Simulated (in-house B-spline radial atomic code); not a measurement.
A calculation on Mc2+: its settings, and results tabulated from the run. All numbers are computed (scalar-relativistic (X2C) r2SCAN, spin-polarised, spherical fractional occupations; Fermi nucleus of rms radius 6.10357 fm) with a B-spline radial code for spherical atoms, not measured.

Command:
```bash
python run_scf.py task.json out
```
Settings (nuclear radius in fm, mass in u):
```
Z                115
configuration    [Rn] 5f14 6d10 7s2 7p1
hamiltonian      x2c
method           r2scan
spin_polarised   True
nucleus          fermi
rms_radius       6.10357
atomic_mass      290.19624
speed_of_light   137.035999084
```

Output (hartree, bohr):
```
 radial grid: 80 intervals, B-splines of order 8, outer radius 60 bohr

 iter        energy (Eh)    residual
    1      -50564.870626    2.88e-01
    2      -50564.898733    3.08e-03
    3      -50564.898881    1.21e-03
    4      -50564.898884    5.69e-04
    5      -50564.898885    3.90e-05
    6      -50564.898885    2.13e-05
    7      -50564.898885    4.41e-06
    8      -50564.898885    7.61e-07

 total energy                    -50564.89888
 kinetic                           74476.5397
 electron-nucleus                -142172.3229
 Hartree                           17888.5880
 exchange-correlation               -757.7038

 orbital      occ     eigenvalue          <r>       <r^2>       <1/r>       r_max
 1s up      1.000     -7556.1858   0.00823276 0.000104709     255.021    0.003723
 1s down    1.000     -7556.1851   0.00823276 0.000104709     255.021    0.003723
 2s up      1.000     -1559.9076    0.0377887   0.0017733     64.5617     0.03217
 2s down    1.000     -1559.9077    0.0377887   0.0017733     64.5617     0.03217
 2p up      3.000     -1170.8594     0.038804  0.00187742     34.2983     0.02935
 2p down    3.000     -1170.8592     0.038804  0.00187742     34.2983     0.02935
 3s up      1.000      -422.3607     0.101533   0.0119941     21.2814     0.09474
 3s down    1.000      -422.3605     0.101533   0.0119941     21.2813     0.09474
 3p up      3.000      -318.5503     0.111066   0.0144722     13.4838      0.1029
 3p down    3.000      -318.5501     0.111066   0.0144722     13.4838      0.1029
 3d up      5.000      -250.2595     0.104659   0.0128035     11.4507     0.08644
 3d down    5.000      -250.2593     0.104659   0.0128035     11.4507     0.08644
 4s up      1.000      -123.3024     0.218245   0.0540367     8.65745      0.2107
 4s down    1.000      -123.3020     0.218245   0.0540367     8.65743      0.2107
 4p up      3.000       -89.5275     0.244856   0.0683368     6.08603      0.2357
 4p down    3.000       -89.5272     0.244856   0.0683365     6.08603      0.2357
 4d up      5.000       -63.9241     0.256054   0.0754498     5.22639      0.2411
 4d down    5.000       -63.9238     0.256053   0.0754492      5.2264      0.2411
 5s up      1.000       -33.4799     0.431461    0.208429      3.8614      0.4196
 5s down    1.000       -33.4789     0.431464    0.208432     3.86135      0.4196
 5p up      3.000       -22.1684     0.496932    0.277245     2.87576      0.4791
 5p down    3.000       -22.1676     0.496927    0.277237     2.87574      0.4791
 4f up      7.000       -42.1187     0.242901   0.0679188       4.812      0.2028
 4f down    7.000       -42.1183       0.2429   0.0679182     4.81201      0.2028
 5d up      5.000       -12.8419     0.563246    0.359184     2.40158      0.5302
 5d down    5.000       -12.8411     0.563221     0.35915     2.40166      0.5302
 6s up      1.000        -7.1046     0.867922    0.839432     1.70627      0.8225
 6s down    1.000        -7.1021     0.868107    0.839829     1.70595      0.8225
 6p up      3.000        -3.8999      1.07099     1.28262     1.25121      0.9881
 6p down    3.000        -3.8992      1.07103     1.28238     1.25083      0.9883
 5f up      7.000        -4.7467     0.657132    0.499858     1.97204      0.5777
 5f down    7.000        -4.7454     0.657098    0.499814     1.97216      0.5777
 6d up      5.000        -1.4148      1.46436     2.44457    0.885591       1.255
 6d down    5.000        -1.4085      1.45268     2.39918    0.891295       1.253
 7s up      1.000        -1.2771        2.017     4.54405     0.65773        1.81
 7s down    1.000        -1.2485      1.98462     4.39518    0.670761       1.793
 7p up      1.000        -0.6801      2.75711     8.50812    0.455915       2.434
```


One-electron X2C: radii and densities carry no picture-change correction, so inner-shell <1/r> comes out high (for 1s by about 2 % at Z = 33, 5 % at 54, 10 % at 75, 30 % at 118) and <r> low.

The calculation behind this took 0.5 s (wall time) on one thread (processor not recorded).
